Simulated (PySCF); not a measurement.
Level of theory: TPSSh-D3(BJ)/def2-TZVP // PBE-D3(BJ)/def2-SVP run with PySCF. Gas-phase values, no solvent. One relaxed conformer stands for a flexible species; it need not be the lowest. 

Reference species: [Zn(N(CH3)2)2] (neutral, multiplicity 1).

| Item | Value |
|---|---|
| HOMO | -5.04 eV |
| charge on the central atom (meta-Löwdin) | 1.12 e |
| mean distance from the central atom to its bonded neighbours | 1.815 Å |

Changed species: [Zn(N(CH3)2)(SH)] (1 of 2 N(CH3)2 replaced by SH; the reference has 0 of 2 N(CH3)2 replaced by SH).

Question: What does the change do to the HOMO, charge on the central atom (meta-Löwdin) and mean distance from the central atom to its bonded neighbours?

Answer: the HOMO falls by 0.23 eV, to -5.27 eV; the charge on the central atom (meta-Löwdin) falls by 0.02 e, to 1.10 e; the mean distance from the central atom to its bonded neighbours increases by 0.182 Å, to 1.997 Å.
